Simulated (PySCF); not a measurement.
Geometry:
| atom | x (Å) | y (Å) | z (Å) |
| --- | --- | --- | --- |
| Al1 | 0.184 | 0.048 | -1.723 |
| N2 | 0.175 | 0.367 | 0.241 |
| C3 | 0.951 | -0.688 | 0.909 |
| C4 | -1.217 | 0.459 | 0.707 |
| H5 | 0.634 | 1.266 | 0.400 |
| H6 | 1.978 | -0.667 | 0.523 |
| H7 | 0.505 | -1.658 | 0.654 |
| H8 | 0.953 | -0.559 | 2.003 |
| H9 | -1.271 | 0.627 | 1.794 |
| H10 | -1.714 | 1.278 | 0.170 |
| H11 | -1.729 | -0.480 | 0.453 |
| F12 | 1.820 | 0.025 | -2.056 |
| F13 | -0.685 | 1.365 | -2.272 |
| F14 | -0.605 | -1.428 | -1.759 |

- σ from GIAO-B3LYP/pcSseg-1 (pcSseg-2 on Al)
- geometry from PBE0-D3(BJ)/def2-SVP
- program: PySCF
- averaged over atoms made equivalent by symmetry, fast rotation or ring inversion, relativity neglected, one conformer, no solvent

Scale: ¹³C, ¹H vs TMS; ²⁷Al vs [Al(H2O)6]3+; ¹⁵N against NH3; CFCl3 for ¹⁹F (reference shieldings calculated alike).

| atoms | nucleus | count | δ (ppm) |
| --- | --- | --- | --- |
| H5 | ¹H | 1 | 1.44 |
| H6/H7/H8/H9/H10/H11 | ¹H | 6 | 2.68 |
| C3/C4 | ¹³C | 2 | ? |
| Al1 | ²⁷Al | 1 | ? |
| N2 | ¹⁵N | 1 | 48.1 |
| F12/F13/F14 | ¹⁹F | 3 | -207.1 |

Q: Complete the table.

A: 
- C3/C4: 37.8 ppm, carbon bonded to N, 3 H
- Al1: 66.7 ppm, aluminium bonded to 3 F, N

Exchangeable OH/NH protons stand at their gas-phase positions; hydrogen bonding in a real sample shifts them, mostly to higher δ. Shifts are as computed, not scaled to solution data. Of 1309 compounds with measured shifts, 239 miss one by over three times the rms of a fit or turn the order of signals round; such compounds aren't used in these exercises. Unscaled 19F shifts against computed CFCl3 carry errors that often reach 10 to 50 ppm. Experimental scales use liquid or dissolved standards, which lie at an offset from isolated NH3 (liquid NH3: subtract about 20 ppm).

Cost: the B3LYP/pcSseg-1 Al:pcSseg-2 NMR shielding run behind this (14 atoms in its input) took 32 s of wall time on one thread of Intel Xeon at 2.7 GHz, with a peak memory of 1 GiB. The host was shared with other jobs.
